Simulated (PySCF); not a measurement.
**Polarisability and C₆ of Ra (radium, neutral)**

[Rn] 6d1 7s1, high-spin 3D determinant (an excited configuration). All numbers are calculated (PySCF 2.14, the spin-free X2C one-electron Hamiltonian (Gaussian nucleus), in aug-cc-pVTZ-X2C (10s9p7d4f, 100 functions)). Coupled (time-dependent) response in atomic units; α is the mean over directions.

| method | mean α (bohr³) | α xx, yy, zz | C₆ (like pair) | S(−4) |
| --- | --- | --- | --- | --- |
| PBE | 445.0 | 565.2, 565.2, 204.7 | 6170 | 1055000 |

S(−4) is the Cauchy moment in α(ω) = α(0) + S(−4) ω² + …

Spin-orbit coupling is absent.

α(iu) at PBE:

```tsv
u (hartree)	α(iu) (bohr³)
0	445.0
0.0500	185.6
0.100	113.0
0.200	53.22
0.300	32.70
0.500	17.98
0.750	11.07
1.00	7.642
1.50	4.337
2.00	2.831
3.00	1.509
5.00	0.6442
```

The components differ because the open shell of this determinant is not spherical; for a pure term their mean is the scalar polarisability.

Spin-orbit coupling, absent here, splits the open shell strongly.
